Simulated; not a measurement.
Input:

Input:
```yaml
crystal:
  periodic: [false, false, false]
  atoms:
    - {symbol: Cd, position_ang: [-0.00000000, -0.00000000, -0.62747336]}
    - {symbol: Cl, position_ang: [0.00000000, 0.00000000, 1.77168950]}
basis:
  gaussian:
    orbitals: def2-TZVPD
hamiltonian:
  xc: {name: r2SCAN0}
magnetization: {spin_polarized: true, initial_magnetization: 1}
output: {forces: true}
```

Problem. Which total energy does the run end on?

Solution. -627.98993 Eh (r2SCAN0/def2-TZVPD). The basis has 86 functions.

The spin state was set by rule; other spins were not relaxed.
